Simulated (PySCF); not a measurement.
PySCF input file for HPO (H bonded to P), SMILES O=P, M06-2X/def2-TZVPD. Geometry optimised at TPSSh-D3(BJ)/def2-TZVPD.

```python
import numpy as np
from pyscf import gto, scf, dft, lo
from pyscf.data import radii
from pyscf.prop.polarizability import rks as pol

mol = gto.M(
    atom='''
    P    -0.11290148   -0.47128580    0.00000000
    O     0.05486272    1.00722470    0.00000000
    H     1.25462043   -0.98851062    0.00000000
    ''',
    basis='def2-TZVPD',
    charge=0,
    spin=0,
    symmetry=True,
    max_memory=1600,
    verbose=4,
)
mf = dft.RKS(mol, xc='m06-2x').density_fit(auxbasis='def2-universal-jkfit')
mf.grids.level = 4
mf.conv_tol = 1e-10
mf.max_cycle = 100
mf.kernel()
mf.analyze()

# [left out here: the lines that compute and print the populations, bond orders and multipoles]
```

Program output:

```
PySCF version 2.14.0

[INPUT] verbose = 4
[INPUT] num. atoms = 3
[INPUT] num. electrons = 24
[INPUT] charge = 0
[INPUT] spin (= nelec alpha-beta = 2S) = 0
[INPUT] symmetry True subgroup None
[INPUT] Mole.unit = angstrom
[INPUT] Symbol           X                Y                Z      unit          X                Y                Z       unit  Magmom
[INPUT]  1 P     -0.112901480000  -0.471285800000   0.000000000000 AA   -0.213352876258  -0.890601088397   0.000000000000 Bohr   0.0
[INPUT]  2 O      0.054862720000   1.007224700000   0.000000000000 AA    0.103675515249   1.903378828897   0.000000000000 Bohr   0.0
[INPUT]  3 H      1.254620430000  -0.988510620000   0.000000000000 AA    2.370889002984  -1.868014343024   0.000000000000 Bohr   0.0

nuclear repulsion = 49.9227167287314
point group symmetry = Cs
symmetry origin: [-7.87385897e-10 -1.57477166e-09  0.00000000e+00]
symmetry axis x: [ 1.00000000e+00 -3.69201115e-09  0.00000000e+00]
symmetry axis y: [3.69201115e-09 1.00000000e+00 0.00000000e+00]
symmetry axis z: [0. 0. 1.]
num. orbitals of irrep A' = 63
num. orbitals of irrep A" = 29
number of shells = 34
number of NR pGTOs = 135
number of NR cGTOs = 92
basis = def2-TZVPD
ecp = {}


[settings echo left out]
init E= -417.192088500939
HOMO (A') = -0.27733826593127  LUMO (A") = -0.152766958020539  gap/eV = 3.38976
cycle= 1 E= -417.00644070897  delta_E= 0.186  |g|= 0.797  |ddm|= 1.38
HOMO (A') = -0.204282338447172  LUMO (A") = -0.0701806250580068  gap/eV = 3.64909
cycle= 2 E= -416.540113742502  delta_E= 0.466  |g|=  1.7  |ddm|= 1.28
HOMO (A') = -0.328109321735283  LUMO (A") = -0.0996728548907884  gap/eV = 6.21607
cycle= 3 E= -417.14371703759  delta_E= -0.604  |g|= 0.0494  |ddm|= 0.874
HOMO (A') = -0.324513632300707  LUMO (A") = -0.0849155221569671  gap/eV = 6.51980
cycle= 4 E= -417.144406445194  delta_E= -0.000689  |g|= 0.0242  |ddm|= 0.0828
HOMO (A') = -0.327319089847357  LUMO (A") = -0.0863577886261622  gap/eV = 6.55689
cycle= 5 E= -417.144525520928  delta_E= -0.000119  |g|= 0.00804  |ddm|= 0.0158
HOMO (A') = -0.327020734310473  LUMO (A") = -0.085643662392437  gap/eV = 6.56820
cycle= 6 E= -417.144542859057  delta_E= -1.73e-05  |g|= 0.002  |ddm|= 0.00845
HOMO (A') = -0.327223107911685  LUMO (A") = -0.085754371985427  gap/eV = 6.57070
cycle= 7 E= -417.144544440969  delta_E= -1.58e-06  |g|= 0.000441  |ddm|= 0.00258
HOMO (A') = -0.327216481672238  LUMO (A") = -0.0857134088730085  gap/eV = 6.57163
cycle= 8 E= -417.144544515054  delta_E= -7.41e-08  |g|= 9.57e-05  |ddm|= 0.000565
HOMO (A') = -0.327216662929516  LUMO (A") = -0.0857063786996504  gap/eV = 6.57183
cycle= 9 E= -417.144544518532  delta_E= -3.48e-09  |g|= 1.36e-05  |ddm|= 0.000133
HOMO (A') = -0.327218384233234  LUMO (A") = -0.0857070508425881  gap/eV = 6.57186
cycle= 10 E= -417.144544518606  delta_E= -7.36e-11  |g|= 2.35e-06  |ddm|= 2.27e-05
HOMO (A') = -0.327218070845504  LUMO (A") = -0.0857068130520195  gap/eV = 6.57186
Extra cycle  E= -417.144544518608  delta_E= -2.27e-12  |g|= 1.28e-06  |ddm|= 4.06e-06
converged SCF energy = -417.144544518608
**** SCF Summaries ****
Total Energy =                        -417.144544518607972
Nuclear Repulsion Energy =              49.922716728731380
One-electron Energy =                 -675.083491510758449
Two-electron Energy =                  208.016230263419118
Two-electron Coulomb Energy =          240.148351536949065
DFT Exchange-Correlation Energy =      -32.132121273529940
HOMO-LUMO gap [eV] =                     6.571856063994236
Wave-function symmetry = A'
occupancy for each irrep:     A'   A"
                              10    2
**** MO energy ****
MO #1 (A' #1), energy= -78.1066673490795 occ= 2
MO #2 (A' #2), energy= -19.6450918664516 occ= 2
MO #3 (A' #3), energy= -6.91873645360392 occ= 2
MO #4 (A" #1), energy= -5.03488730294475 occ= 2
MO #5 (A' #4), energy= -5.03185396688883 occ= 2
MO #6 (A' #5), energy= -5.02960890470771 occ= 2
MO #7 (A' #6), energy= -1.1278570513396 occ= 2
MO #8 (A' #7), energy= -0.666077225547063 occ= 2
MO #9 (A' #8), energy= -0.504532206723368 occ= 2
MO #10 (A' #9), energy= -0.45430720919213 occ= 2
MO #11 (A" #2), energy= -0.447006122474742 occ= 2
MO #12 (A' #10), energy= -0.327218070845504 occ= 2
MO #13 (A" #3), energy= -0.0857068130520195 occ= 0
MO #14 (A' #11), energy= 0.0202994190151617 occ= 0
MO #15 (A' #12), energy= 0.032344496337457 occ= 0
MO #16 (A' #13), energy= 0.073872496303084 occ= 0
MO #17 (A' #14), energy= 0.079028162632359 occ= 0
MO #18 (A" #4), energy= 0.0820089026351116 occ= 0
MO #19 (A' #15), energy= 0.0979676680932685 occ= 0
MO #20 (A" #5), energy= 0.121812660966498 occ= 0
MO #21 (A' #16), energy= 0.155422746332962 occ= 0
MO #22 (A" #6), energy= 0.179353985775323 occ= 0
MO #23 (A' #17), energy= 0.1988041391908 occ= 0
MO #24 (A' #18), energy= 0.221337593699682 occ= 0
MO #25 (A' #19), energy= 0.227231657726654 occ= 0
MO #26 (A' #20), energy= 0.242915860141002 occ= 0
MO #27 (A" #7), energy= 0.270211498141147 occ= 0
MO #28 (A' #21), energy= 0.298587841326416 occ= 0
MO #29 (A" #8), energy= 0.355247087293663 occ= 0
MO #30 (A' #22), energy= 0.38032093060225 occ= 0
MO #31 (A' #23), energy= 0.398819147252191 occ= 0
MO #32 (A" #9), energy= 0.399809991700508 occ= 0
MO #33 (A' #24), energy= 0.419150172858049 occ= 0
MO #34 (A" #10), energy= 0.442976458544016 occ= 0
MO #35 (A' #25), energy= 0.458585574528517 occ= 0
MO #36 (A" #11), energy= 0.491053685887587 occ= 0
MO #37 (A' #26), energy= 0.509856056676568 occ= 0
MO #38 (A' #27), energy= 0.581086427397408 occ= 0
MO #39 (A" #12), energy= 0.590848484428474 occ= 0
MO #40 (A' #28), energy= 0.604370249403514 occ= 0
MO #41 (A' #29), energy= 0.645706318285559 occ= 0
MO #42 (A' #30), energy= 0.730420893891122 occ= 0
MO #43 (A' #31), energy= 0.800717638523121 occ= 0
MO #44 (A" #13), energy= 0.801255944372005 occ= 0
MO #45 (A' #32), energy= 0.829666434401534 occ= 0
MO #46 (A' #33), energy= 0.884434862007382 occ= 0
MO #47 (A' #34), energy= 1.01732542593504 occ= 0
MO #48 (A" #14), energy= 1.27605826457496 occ= 0
MO #49 (A' #35), energy= 1.29371211882699 occ= 0
MO #50 (A" #15), energy= 1.30957995156971 occ= 0
MO #51 (A' #36), energy= 1.32787223162574 occ= 0
MO #52 (A" #16), energy= 1.33826519804499 occ= 0
MO #53 (A' #37), energy= 1.35920988321558 occ= 0
MO #54 (A" #17), energy= 1.38820288935166 occ= 0
MO #55 (A' #38), energy= 1.39600305105339 occ= 0
MO #56 (A' #39), energy= 1.46326347925932 occ= 0
MO #57 (A" #18), energy= 1.49617098454009 occ= 0
MO #58 (A' #40), energy= 1.62138101283887 occ= 0
MO #59 (A' #41), energy= 1.68925903652408 occ= 0
MO #60 (A" #19), energy= 1.69619825483675 occ= 0
MO #61 (A' #42), energy= 1.74616687048331 occ= 0
MO #62 (A' #43), energy= 1.83292846213164 occ= 0
MO #63 (A" #20), energy= 1.83861598857734 occ= 0
MO #64 (A" #21), energy= 1.97751044976548 occ= 0
MO #65 (A' #44), energy= 2.04786240354841 occ= 0
MO #66 (A' #45), energy= 2.15165216668856 occ= 0
MO #67 (A' #46), energy= 2.22222676381636 occ= 0
MO #68 (A" #22), energy= 2.2320321150892 occ= 0
MO #69 (A' #47), energy= 2.35722766448336 occ= 0
MO #70 (A' #48), energy= 2.61276471745752 occ= 0
MO #71 (A' #49), energy= 2.81294378772255 occ= 0
MO #72 (A" #23), energy= 2.89706284504031 occ= 0
MO #73 (A' #50), energy= 2.97648475780093 occ= 0
MO #74 (A' #51), energy= 3.09088728013513 occ= 0
MO #75 (A' #52), energy= 3.7522844717975 occ= 0
MO #76 (A" #24), energy= 5.15555155542136 occ= 0
MO #77 (A' #53), energy= 5.15958005956259 occ= 0
MO #78 (A" #25), energy= 5.22360901560955 occ= 0
MO #79 (A' #54), energy= 5.23755143421066 occ= 0
MO #80 (A" #26), energy= 5.35664539833639 occ= 0
MO #81 (A' #55), energy= 5.39055824947044 occ= 0
MO #82 (A' #56), energy= 5.52256097308425 occ= 0
MO #83 (A" #27), energy= 6.39644389210356 occ= 0
MO #84 (A' #57), energy= 6.41419146813141 occ= 0
MO #85 (A" #28), energy= 6.61515579327633 occ= 0
MO #86 (A' #58), energy= 6.64020790158987 occ= 0
MO #87 (A' #59), energy= 6.93149945378356 occ= 0
MO #88 (A" #29), energy= 7.34472711718509 occ= 0
MO #89 (A' #60), energy= 7.43694826645548 occ= 0
MO #90 (A' #61), energy= 8.00991957837483 occ= 0
MO #91 (A' #62), energy= 15.1869885388862 occ= 0
MO #92 (A' #63), energy= 43.7638908522685 occ= 0
 ** Mulliken pop on meta-lowdin orthogonal AOs  **
 ** Mulliken pop  **
pop of  0 P 1s            1.99995
pop of  0 P 2s            1.99578
pop of  0 P 3s            1.66613
pop of  0 P 4s            0.01582
pop of  0 P 5s            0.00069
pop of  0 P 6s            0.00028
pop of  0 P 2px           1.99994
pop of  0 P 2py           1.99993
pop of  0 P 2pz           1.99987
pop of  0 P 3px           1.17362
pop of  0 P 3py           0.71633
pop of  0 P 3pz           0.57312
pop of  0 P 4px           0.00740
pop of  0 P 4py           0.01296
pop of  0 P 4pz           0.00367
pop of  0 P 5px           0.00032
pop of  0 P 5py           0.00416
pop of  0 P 5pz           0.00014
pop of  0 P 6px           0.00031
pop of  0 P 6py           0.00027
pop of  0 P 6pz           0.00009
pop of  0 P 3dxy          0.03841
pop of  0 P 3dyz          0.01875
pop of  0 P 3dz^2         0.00980
pop of  0 P 3dxz          0.00106
pop of  0 P 3dx2-y2       0.00828
pop of  0 P 4dxy          0.00125
pop of  0 P 4dyz          0.00071
pop of  0 P 4dz^2         0.00018
pop of  0 P 4dxz          0.00000
pop of  0 P 4dx2-y2       0.00170
pop of  0 P 5dxy          0.00087
pop of  0 P 5dyz          0.00001
pop of  0 P 5dz^2         0.00030
pop of  0 P 5dxz          0.00000
pop of  0 P 5dx2-y2       0.00081
pop of  0 P 4f-3          0.00062
pop of  0 P 4f-2          0.00001
pop of  0 P 4f-1          0.00008
pop of  0 P 4f+0          0.00016
pop of  0 P 4f+1          0.00032
pop of  0 P 4f+2          0.00033
pop of  0 P 4f+3          0.00039
pop of  1 O 1s            1.99998
pop of  1 O 2s            1.76256
pop of  1 O 3s            0.00621
pop of  1 O 4s            0.00246
pop of  1 O 5s            0.00063
pop of  1 O 6s            0.00025
pop of  1 O 2px           1.85801
pop of  1 O 2py           1.60367
pop of  1 O 2pz           1.39185
pop of  1 O 3px           0.00767
pop of  1 O 3py           0.00074
pop of  1 O 3pz           0.00031
pop of  1 O 4px           0.00194
pop of  1 O 4py           0.00124
pop of  1 O 4pz           0.00140
pop of  1 O 5px           0.00109
pop of  1 O 5py           0.00121
pop of  1 O 5pz           0.00051
pop of  1 O 3dxy          0.00635
pop of  1 O 3dyz          0.00637
pop of  1 O 3dz^2         0.00315
pop of  1 O 3dxz          0.00004
pop of  1 O 3dx2-y2       0.00897
pop of  1 O 4dxy          0.00079
pop of  1 O 4dyz          0.00071
pop of  1 O 4dz^2         0.00086
pop of  1 O 4dxz          0.00000
pop of  1 O 4dx2-y2       0.00139
pop of  1 O 5dxy          0.00042
pop of  1 O 5dyz          0.00018
pop of  1 O 5dz^2         0.00034
pop of  1 O 5dxz          0.00002
pop of  1 O 5dx2-y2       0.00020
pop of  1 O 4f-3          0.00050
pop of  1 O 4f-2          0.00001
pop of  1 O 4f-1          0.00024
pop of  1 O 4f+0          0.00007
pop of  1 O 4f+1          0.00001
pop of  1 O 4f+2          0.00021
pop of  1 O 4f+3          0.00044
pop of  2 H 1s            1.05319
pop of  2 H 2s            0.00693
pop of  2 H 3s            0.00194
pop of  2 H 2px           0.00384
pop of  2 H 2py           0.00147
pop of  2 H 2pz           0.00009
pop of  2 H 3px           0.00226
pop of  2 H 3py           0.00212
pop of  2 H 3pz           0.00032
 [note: PySCF takes these on meta-Lowdin orbitals]
 ** Mulliken atomic charges  **
charge of    0P =      0.74519
charge of    1O =     -0.67302
charge of    2H =     -0.07217
Dipole moment(X, Y, Z, Debye):  0.16298, -2.51882,  0.00000
Mulliken charges [ 0.368  -0.4472  0.0792] spin [0. 0. 0.]
lowdin charges [ 0.7481 -0.6076 -0.1405] spin [0. 0. 0.]
meta_lowdin charges [ 0.7452 -0.673  -0.0722] spin [0. 0. 0.]
IAO charges [ 0.841  -0.7409 -0.1001] spin [0. 0. 0.]
bond order P1-O2: Mayer 1.985, Wiberg (Lowdin) 3.262
bond order P1-H3: Mayer 0.897, Wiberg (Lowdin) 1.128
bond order O2-H3: Mayer 0.031, Wiberg (Lowdin) 0.319
dipole / D [ 0.163  -2.5188  0.    ] traceless quadrupole (Buckingham) / D A [[-0.5019 -1.1521  0.    ]
 [-1.1521 -2.5177  0.    ]
 [ 0.      0.      3.0196]]
ESP charges [ 0.3141 -0.3514  0.0373]
Isotropic polarizability 27.9111758844
Polarizability anisotropy 8.03121526627
 [note: both in bohr^3; PySCF takes the anisotropy from the diagonal elements only, leaving out the xy element (-1.62 in this frame), so the rotation-invariant anisotropy is larger]
```

The run converged.
